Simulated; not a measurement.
Reaction (isomerisation): `BC(C)N=C=C` → `C=CB(C)C=N`

Isolated molecules relaxed with PBE0-D4/def2-TZVP; ΔE leaves out vibrations. CCSD(T)/CBS is the MP2 limit (def2-TZVPP, def2-QZVPP) plus CCSD(T) − MP2 in def2-TZVPP, frozen cores. DFT in def2-TZVPP. B3LYP here is the variant with VWN-RPA as its local correlation; programs differ in this. Each species was taken in one conformer, which may not be the lowest.

`BC(C)N=C=C`:

```xyz
14

B    -0.615   -1.162    1.423
C    -0.430    0.009    0.410
C    -0.527    1.282    1.270
N     0.861   -0.012   -0.262
C     1.013   -0.230   -1.443
C     1.257   -0.459   -2.708
H    -1.710   -1.364    1.858
H     0.317   -1.797    1.815
H    -1.250    0.030   -0.322
H    -1.503    1.352    1.753
H     0.250    1.299    2.038
H    -0.388    2.162    0.640
H     1.292    0.358   -3.415
H     1.433   -1.468   -3.057
```

`C=CB(C)C=N`:

Z-matrix (Å, degrees):
```
C
B 1 1.562
H 1 1.096 2 110.4
H 1 1.098 2 108.6 3 -114.3
H 1 1.091 2 116.2 3 123.8
C 2 1.549 1 124.3 3 -128.1
C 2 1.578 1 117.5 3 50.7
C 6 1.336 2 123.4 1 -1.3
H 6 1.090 2 119.7 1 -179.0
N 7 1.275 2 124.8 1 -144.1
H 7 1.098 2 120.0 1 29.8
H 8 1.086 6 122.5 2 -178.1
H 8 1.086 6 121.5 2 1.6
H 10 1.025 7 110.2 2 -5.6
```

```csv
level,ΔE (kJ/mol),difference from CCSD(T)/CBS
PBE-D4,-108.1,17.9
PBE0-D4,-111.0,15.0
B3LYP-D4,-112.4,13.6
ωB97X-V,-111.5,14.5
B2PLYP,-113.0,13.0
PBE,-107.0,19.0
r2SCAN,-108.3,17.7
PBE0,-110.0,16.0
B3LYP,-110.5,15.5
HF/def2-TZVPP,-115.6,10.4
CCSD/def2-TZVPP,-123.9,2.1
CCSD(T)/def2-TZVPP,-124.5,1.5
MP2/def2-QZVPP,-115.5,10.5
SCS-MP2/def2-QZVPP,-117.0,9.0
HF/CBS(def2),-115.6,10.4
MP2/CBS(def2),-116.2,9.8
CCSD(T)/CBS,-126.0,0
```

Largest T1 diagnostic among the species: 0.013.

CCSD(T)/CBS has its own doubt, a few kJ/mol and more with outer-core shells, so smaller differences from it don't rank the levels.

Wall-clock times of runs on species here (14 atoms): PBE-D4/def2-TZVPP single point (2 runs), 3 to 4.8 s each; PBE0-D4/def2-TZVPP single point (2 runs), 3.3 to 4.9 s each; wB97X-V/def2-TZVPP single point (2 runs), 8.5 to 12 s each; MP2/def2-QZVPP single point (2 runs), 29 to 42 s each; PBE0-D4/def2-TZVP vibrational analysis, 3.3 min; CCSD(T)/def2-TZVPP single point (2 runs), 10 to 14 min each. They ran on 4 threads of Arm Neoverse V2 or Intel Xeon Platinum 8259CL (where recorded). Some hosts were shared, and the program was a development build.
